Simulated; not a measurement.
The gradient vanishes at this geometry of BH(OH)2.

```xyz
6

B      0.0878     0.0000     0.0120
H      1.2871     0.0000     0.1763
O     -0.6275     1.1629    -0.0860
H     -0.0599     1.9444    -0.0082
O     -0.6275    -1.1629    -0.0860
H     -0.0599    -1.9444    -0.0082
```
Charge 0, spin multiplicity 1.

**Question.** Minimum or saddle, according to PBE/def2-TZVP, restricted?

**Answer.** Minimum. Harmonic wavenumbers (cm⁻¹): 483, 493, 571, 894, 925, 968, 1077, 1205, 1438, 2512, 3768, 3770. Another start of this set ends 5.08 kJ/mol lower at this level (trigonal planar; that end against this one: another conformation, H–O–B–O torsions 0/180° against 180°; Cs).
